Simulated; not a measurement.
Start from `ClC[SiH2][TeH]` and change one atom or group to get `B[SiH2]CCl`.

PBE0-D4/def2-TZVP geometries, multiplicity 1. Each molecule was computed in one conformer, which needn't be the lowest.

Elements past krypton have def2 core potentials.

| property | `ClC[SiH2][TeH]` |
| --- | --- |
| HOMO–LUMO gap (B3LYP/def2-TZVPP) / eV | 5.46 |
| size of the dipole moment (B3LYP/def2-TZVPP) / D | 1.11 |
| LUMO energy (ωB97M-V/def2-TZVPP) / eV | 1.03 |
| HOMO energy (B3LYP/def2-TZVPP) / eV | -6.48 |
| HOMO energy (ωB97M-V/def2-TZVPP) / eV | -8.78 |
| LUMO energy (PBE0/def2-TZVPP) / eV | -0.79 |

(1) Give the same properties after the change, and the shifts. (An estimate is asked.)

## Answers

(1) Computed: 
```tsv
property	`B[SiH2]CCl`	shift
HOMO–LUMO gap (B3LYP/def2-TZVPP) / eV	6.41	0.95
size of the dipole moment (B3LYP/def2-TZVPP) / D	2.19	1.08
LUMO energy (ωB97M-V/def2-TZVPP) / eV	0.90	-0.13
HOMO energy (B3LYP/def2-TZVPP) / eV	-7.57	-1.09
HOMO energy (ωB97M-V/def2-TZVPP) / eV	-9.92	-1.14
LUMO energy (PBE0/def2-TZVPP) / eV	-0.97	-0.18
```

With PBE0 the HOMO falls by 1.05 eV and the LUMO falls by 0.18 eV, so the gap widens by about 0.87 eV. PBE moves the HOMO by -0.88 eV and ωB97M-V by -1.14 eV. Dipoles are sizes alone; their direction can turn.

B3LYP here is the variant with VWN-RPA as its local correlation; programs differ in this.

Spin–orbit coupling is left out; it splits and shifts lone-pair levels of the heavy atoms by tenths of an eV.

Positive LUMOs are unbound, so they and the gaps depend on the basis.

Wall times of runs on species here (9 to 10 atoms): PBE0-D4/def2-TZVPP single point (2 runs), 3.1 to 4.1 s each on 2 to 4 threads; wB97M-V/def2-TZVPP single point (2 runs), 12 to 17 s each on 2 to 4 threads; PBE0-D4/def2-TZVP relaxation (2 runs), 36 to 49 s each on 2 to 4 threads; PBE0-D4/def2-TZVP vibrational analysis, 2.9 min on 2 threads. They ran on Arm Neoverse V1 or Arm Neoverse V2. The hosts were shared, so the times are rough. The program was a development build.
